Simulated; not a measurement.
Reactions of BClH$_{4}$SSi (`S[SiH2]BCl`).

Isolated molecules relaxed with PBE0-D4/def2-TZVP; ΔE leaves out vibrations. CCSD(T)/CBS adds triple-zeta CCSD(T) − MP2 to the extrapolated MP2 energy (def2 sets, frozen cores). This one scheme is used for every species. Functionals use def2-TZVPP. For Ga, Ge outer-core shells are correlated without core-valence functions, which leaves a few kJ/mol of doubt a bond. Scalar relativity is left out up to krypton. Each species was taken in one conformer, which may not be the lowest. Close contacts that the SMILES don't draw, and that count in the energies: S···Ga 2.84 Å in `[CH3][GaH][SiH2]S`.

| reaction | PBE-D4 (kJ/mol) | ωB97M-V (kJ/mol) | CCSD/CBS(def2) (kJ/mol) | HF/CBS(def2) (kJ/mol) | CCSD(T)/CBS(def2) (kJ/mol) |
| --- | --- | --- | --- | --- | --- |
| `S[SiH2]BCl` + `[CH3][Zn][F]` → `[F][Zn][CH2]BCl` + `[SiH3]S` | -47 | -60 | -58 | -69 | -57 |
| `S[SiH2]BCl` + `[AlH2][SiH2][GeH3]` → `S[SiH2][SiH2][GeH3]` + `[AlH2][BH]Cl` | 19 | 15 | 15 | 17 | 15 |
| `S[SiH2]BCl` + `B[SiH2]O` → `O[SiH2][SiH2]S` + `BBCl` | -36 | -33 | -30 | -29 | -30 |
| `S[SiH2]BCl` + `NCO[SiH3]` → `[SiH3]BCl` + `NC(S)O[SiH3]` | 97 | 97 | 102 | 108 | 100 |
| `S[SiH2]BCl` + `[CH3][GaH][N]=C=O` → `O=C=NBCl` + `[CH3][GaH][SiH2]S` | -60 | -46 | -33 | -9 | -38 |
| `S[SiH2]BCl` + CH₃SH → `SCBCl` + `[SiH3]S` | -14 | -28 | -24 | -32 | -23 |
| `S[SiH2]BCl` + `FCCOCF` → `FCOB[SiH2]S` + `FCCCl` | -41 | -45 | -47 | -49 | -46 |
| `S[SiH2]BCl` + `CCO[SiH3]` → `[SiH3]OBCl` + `CC[SiH2]S` | -224 | -243 | -240 | -242 | -240 |
| `S[SiH2]BCl` + `FB1N[SiH2]1` → `FB[SiH2]S` + `ClB1N[SiH2]1` | -1 | -1 | -1 | -2 | -1 |
| `S[SiH2]BCl` + `C=CF` → `C=C(F)BCl` + `[SiH3]S` | -39 | -48 | -43 | -52 | -43 |

Largest T1 diagnostic: 0.016, for `O=C=NBCl`.

Wall times of runs on species here (6 to 12 atoms): PBE-D4/def2-TZVPP single point (29 runs), 0.4 to 5.5 s each on 2 to 4 threads, plus one NVIDIA H100 GPU for one of the runs; PBE0-D4/def2-TZVP vibrational analysis (23 runs), 7.5 s to 3.2 min each on 2 to 4 threads. They ran on various AMD EPYC, Arm Neoverse and Intel Xeon processors (where recorded). Some hosts and some GPUs were shared with other jobs. The program was a development build.
